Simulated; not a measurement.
Species: Nb+. Configuration: [Kr] 4d3.75 5d0.25 (fractional occupations, a model configuration).

Calculated with a radial shooting solver on a logarithmic mesh with Libxc functionals: Dirac Kohn-Sham, PBEsol, spin-unpolarised, spherical densities, point nucleus; open shells fill j = l - 1/2 first.

Energy parts (hartree):
| part | energy |
|---|---|
| total | -3817.69652 |
| kinetic | 3951.61100 |
| electron-nucleus | -9210.79629 |
| Hartree | 1558.03896 |
| exchange-correlation | -116.55019 |

Orbitals (lengths in bohr, moments of r in powers of bohr; r(max) is where P^2 peaks):
orbital  occ.  eigenvalue (hartree)   r(max)  small-component weight
1s1/2       2             -690.7288  0.02350                2.23e-02
2s1/2       2             -96.84832   0.1334                4.55e-03
2p1/2       2             -88.91876   0.1039                4.56e-03
2p3/2       4             -85.40238   0.1076                4.41e-03
3s1/2       2             -16.38912   0.3960                1.20e-03
3p1/2       2             -13.40420   0.3834                1.14e-03
3p3/2       4             -12.83440   0.3926                1.11e-03
3d3/2       4              -7.55881   0.3328                9.92e-04
3d5/2       6              -7.45270   0.3355                9.81e-04
4s1/2       2              -2.43278    1.032                2.61e-04
4p1/2       2              -1.60990    1.107                2.16e-04
4p3/2       4              -1.53253    1.132                2.07e-04
4d3/2    3.75              -0.39162    1.478                9.72e-05
4d5/2       0              -0.38521    1.492                9.53e-05
5s1/2       0              -0.37524    2.867                3.69e-05
5p1/2       0              -0.23701    3.534                2.32e-05
5p3/2       0              -0.23069    3.621                2.23e-05
5d3/2    0.25              -0.10114    7.308                7.81e-06
5d5/2       0              -0.10076    7.341                7.80e-06

The highest occupied level is 5d3/2 at -2.752 eV. The configuration is held as typed, so some empty levels lie below it. The density falls to 0.001 e/bohr^3 at r = 3.99 bohr.

Cost: the run behind this took 0.21 s (wall time) on one thread (processor not recorded).
